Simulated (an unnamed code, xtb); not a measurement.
One start relaxed at several levels (xtb for GFN2-xTB, else the unnamed code in def2-TZVP; correlated levels with the program's default frozen cores; the unnamed code runs restricted): [GaH2]+ (intended: SMILES [GaH2+]), bond Ga1-H3 stretched by 0.9 A.

```xyz
3

Ga     0.2777     0.0458    -0.1049
H      1.7603     0.0003    -0.6306
H     -2.0381    -0.0461     0.7355
```
Charge +1, spin multiplicity 1.

Bonds are judged by distance (1.2 times the sum of covalent radii, 1.32 for bridging hydrogen, 1.5 where pieces are held stiffly; atoms across a flat four-ring of two O, N, S or halogen bridges, and doubly bridged s-block atoms, are not joined).

```json
[
 {"level": "GFN2-xTB", "first stationary point": "minimum", "lowering from it (kcal/mol)": "0.0", "final structure": "same bonds", "point group": "D∞h", "Ga–H bonds (Å)": "1.564", "lowest mode (cm⁻¹)": "242", "rough cost (core-s, shared machine)": "-"},
 {"level": "HF", "first stationary point": "minimum", "lowering from it (kcal/mol)": "0.0", "final structure": "same bonds", "point group": "D∞h", "Ga–H bonds (Å)": "1.526", "lowest mode (cm⁻¹)": "687", "rough cost (core-s, shared machine)": "6"},
 {"level": "MP2", "first stationary point": "minimum", "lowering from it (kcal/mol)": "0.0", "final structure": "same bonds", "point group": "D∞h", "Ga–H bonds (Å)": "1.516", "lowest mode (cm⁻¹)": "689", "rough cost (core-s, shared machine)": "10"},
 {"level": "CCSD(T)", "first stationary point": "minimum", "lowering from it (kcal/mol)": "0.0", "final structure": "same bonds", "point group": "D∞h", "Ga–H bonds (Å)": "?", "lowest mode (cm⁻¹)": "?", "rough cost (core-s, shared machine)": "60"}
]
```

Problem. Estimate the withheld CCSD(T) entries.

Solution. 
- CCSD(T), Ga–H bonds (Å): 1.528
- CCSD(T), lowest mode (cm⁻¹): 664
